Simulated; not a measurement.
Geometry optimisation, RKS PBE-D4/def2-SVP.

Input:

```yaml
crystal:
  periodic: [false, false, false]
  atoms:
    - { symbol: Ga, position_ang: [0.024052, 0.231693, -0.080249] }
    - { symbol: Cl, position_ang: [-0.122488, 0.438549, 2.140621] }
    - { symbol: H, position_ang: [1.503901, 0.374933, -0.569533] }
    - { symbol: C, position_ang: [-1.719875, 0.078062, -0.959286] }
    - { symbol: H, position_ang: [-2.257725, -0.799069, -0.547467] }
    - { symbol: H, position_ang: [-2.323233, 0.981893, -0.736948] }
    - { symbol: H, position_ang: [-1.616777, -0.036718, -2.055334] }
    - { symbol: F, position_ang: [0.09839, -2.509267, 0.835562] }
    - { symbol: H, position_ang: [0.098057, -2.071576, 1.661635] }
basis:
  gaussian: { orbitals: def2-SVP }
hamiltonian:
  xc: pbe
  dispersion: d4
relax:
  f_tol: 0.03
  max_steps: 50
```

Launched with:

```bash
$ dft run input.yaml --threads 2 --pin off --max-ram 3072MiB --backend cpu --events-out ev --progress --plain --runs-dir out
```

Q: Where does it end, and by what steps?

A: The run converged. After 8 steps the energy has fallen by 0.281 eV; F8 moved furthest, 0.44 Å.

```csv
step,energy less start (eV),largest force component (eV/Å),accepted
0,0.0000,0.485,yes
1,-0.1412,0.455,yes
2,-0.2533,0.510,yes
3,-0.2678,0.414,yes
4,-0.2740,0.256,yes
5,-0.2797,0.131,yes
6,-0.2790,0.087,no
7,-0.2803,0.057,yes
8,-0.2806,0.028,yes
```

```xyz
9
Properties=species:S:1:pos:R:3
Ga 0.029 -0.026 -0.053
Cl -0.171 0.173 2.220
H 1.515 0.223 -0.489
C -1.723 0.015 -0.931
H -2.360 -0.801 -0.536
H -2.218 0.982 -0.711
H -1.631 -0.097 -2.029
F 0.173 -2.112 0.672
H 0.070 -1.669 1.546
```

Whether the end is a true minimum wasn't checked by a vibrational analysis.

The run took 19 s on 2 threads of Arm Neoverse V1, on a shared host, peak memory 0.15 GiB.
